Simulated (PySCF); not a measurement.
Isomers of C6H10ClFSi, mass 164.022 u with the commonest isotopes. Computed with PBE0/pcSseg-1 in PySCF (dipole) on a GFN2-xTB geometry, gas phase. One conformer each, none proved a minimum here; rigid rotors.

Question: Order these by rotational constant B, largest first.
A. `[CH2:1]=[CH:2][C@:3]1([F:4])[CH2:5][Si@@H:6]([CH2:7][Cl:8])[CH2:9]1` with C1–C2–C3–F4 0°, C5–Si6–C7–Cl8 171°, C2–C3–C5–Si6 -104°, C3–C5–Si6–C7 -127°, C5–Si6–C9–C3 12°, C2–C3–C9–Si6 104°
B. `[CH3:1][CH2:2]/[CH:3]=[C:4]1/[CH2:5][Si@@H:6]([F:7])[C@@H:8]1[Cl:9]` with C1–C2–C3–C4 -107°
C. `[F:1][C@@H:2]1[CH2:3][SiH2:4][CH2:5][CH2:6]/[C:7]1=[CH:8]\[Cl:9]` with F1–C2–C3–Si4 -179°, C2–C3–Si4–C5 44°, C3–Si4–C5–C6 -43°, Si4–C5–C6–C7 56°
D. `[CH2:1]=[C:2]([Cl:3])[C@@H:4]1[CH2:5][C@H:6]([F:7])[CH2:8][SiH2:9]1` with C1–C2–C4–C5 -3°, C2–C4–C5–C6 -165°, C4–C5–C6–F7 174°, C5–C6–C8–Si9 -37°, C6–C8–Si9–C4 11°

Answer: C (810.4 MHz), B (709.2 MHz), D (682.0 MHz), A (484.8 MHz).

Question: Order these by rotational constant A, smallest first.
A. `[CH3:1][CH2:2]/[CH:3]=[C:4]1/[CH2:5][Si@@H:6]([F:7])[C@@H:8]1[Cl:9]` with C1–C2–C3–C4 -107°
B. `[CH2:1]=[C:2]([F:3])[CH2:4]/[C:5]([Cl:6])=[CH:7]/[CH2:8][SiH3:9]` with C1–C2–C4–C5 102°, C2–C4–C5–Cl6 -72°, C5–C7–C8–Si9 94°
C. `[CH2:1]=[C:2]([Cl:3])[C@@H:4]1[CH2:5][C@H:6]([F:7])[CH2:8][SiH2:9]1` with C1–C2–C4–C5 -3°, C2–C4–C5–C6 -165°, C4–C5–C6–F7 174°, C5–C6–C8–Si9 -37°, C6–C8–Si9–C4 11°
D. `[CH2:1]=[CH:2][C@:3]1([F:4])[CH2:5][Si@@H:6]([CH2:7][Cl:8])[CH2:9]1` with C1–C2–C3–F4 0°, C5–Si6–C7–Cl8 171°, C2–C3–C5–Si6 -104°, C3–C5–Si6–C7 -127°, C5–Si6–C9–C3 12°, C2–C3–C9–Si6 104°
E. `[CH3:1][CH2:2]/[CH:3]=[C:4]1\[CH2:5][Si@@H:6]([F:7])[C@@H:8]1[Cl:9]` with C1–C2–C3–C4 114°
F. `[F:1][C@@H:2]1[CH2:3][SiH2:4][CH2:5][CH2:6]/[C:7]1=[CH:8]\[Cl:9]` with F1–C2–C3–Si4 -179°, C2–C3–Si4–C5 44°, C3–Si4–C5–C6 -43°, Si4–C5–C6–C7 56°

Answer: E (1565 MHz), B (1600 MHz), F (1644 MHz), A (1973 MHz), C (2277 MHz), D (3291 MHz).

Question: Order these by radius of gyration √(Σ m r²/M), largest first.
A. `[CH3:1]/[CH:2]=[C:3]1\[SiH2:4][C@@H:5]([CH2:6][Cl:7])[C@H:8]1[F:9]` with Si4–C5–C6–Cl7 -67°, C2–C3–Si4–C5 164°, C3–Si4–C5–C6 -106°, Si4–C5–C8–F9 -131°, C2–C3–C8–C5 -164°
B. `[CH3:1][CH2:2]/[CH:3]=[C:4]1/[CH2:5][Si@@H:6]([F:7])[C@@H:8]1[Cl:9]` with C1–C2–C3–C4 -107°
C. `[F:1][C@@H:2]1[CH2:3][SiH2:4][CH2:5][CH2:6]/[C:7]1=[CH:8]\[Cl:9]` with F1–C2–C3–Si4 -179°, C2–C3–Si4–C5 44°, C3–Si4–C5–C6 -43°, Si4–C5–C6–C7 56°
D. `[CH3:1][CH2:2]/[CH:3]=[C:4]1\[CH2:5][Si@@H:6]([F:7])[C@@H:8]1[Cl:9]` with C1–C2–C3–C4 114°
E. `[CH2:1]=[CH:2][C@:3]1([F:4])[CH2:5][Si@@H:6]([CH2:7][Cl:8])[CH2:9]1` with C1–C2–C3–F4 0°, C5–Si6–C7–Cl8 171°, C2–C3–C5–Si6 -104°, C3–C5–Si6–C7 -127°, C5–Si6–C9–C3 12°, C2–C3–C9–Si6 104°

Answer: E (2.622 Å), D (2.464 Å), A (2.413 Å), B (2.371 Å), C (2.331 Å).

| SMILES | point group | Ia (u·Å²) | Ib (u·Å²) | Ic (u·Å²) | κ | μa (D) | μb (D) | μc (D) |
| --- | --- | --- | --- | --- | --- | --- | --- | --- |
| CC/C=C1/C[Si@@H](F)[C@@H]1Cl | C1 | 256.15 | 712.65 | 874.75 | -0.81 | 0.48 | 1.58 | 0.69 |
| C=C(Cl)[C@@H]1C[C@H](F)C[SiH2]1 | C1 | 221.91 | 740.97 | 905.48 | -0.86 | 0.05 | 0.22 | 0.19 |
| CC/C=C1\C[Si@@H](F)[C@@H]1Cl | C1 | 322.85 | 714.63 | 954.00 | -0.66 | 1.45 | 1.67 | 0.47 |
| C/C=C1\[SiH2][C@@H](CCl)[C@H]1F | C1 | 259.79 | 748.31 | 902.14 | -0.83 | 2.51 | 0.45 | 0.62 |
| F[C@@H]1C[SiH2]CC/C1=C\Cl | C1 | 307.42 | 623.58 | 851.05 | -0.59 | 1.88 | 1.17 | 0.30 |
| C=C(F)C/C(Cl)=C/C[SiH3] | C1 | 315.92 | 743.79 | 872.05 | -0.80 | 0.07 | 0.43 | 1.40 |
| C=C[C@]1(F)C[Si@@H](CCl)C1 | C1 | 153.58 | 1042.36 | 1058.95 | -0.99 | 0.12 | 0.05 | 1.48 |

Time and hardware: 7 timed runs behind this (PBE0/pcSseg-1 NMR shielding; inputs of 19 atoms) took 51 s to 1.7 min of wall time each (median 85 s), on one thread of Arm Neoverse N1 or Arm Neoverse V1. The hosts were shared with other jobs, which can slow a run.
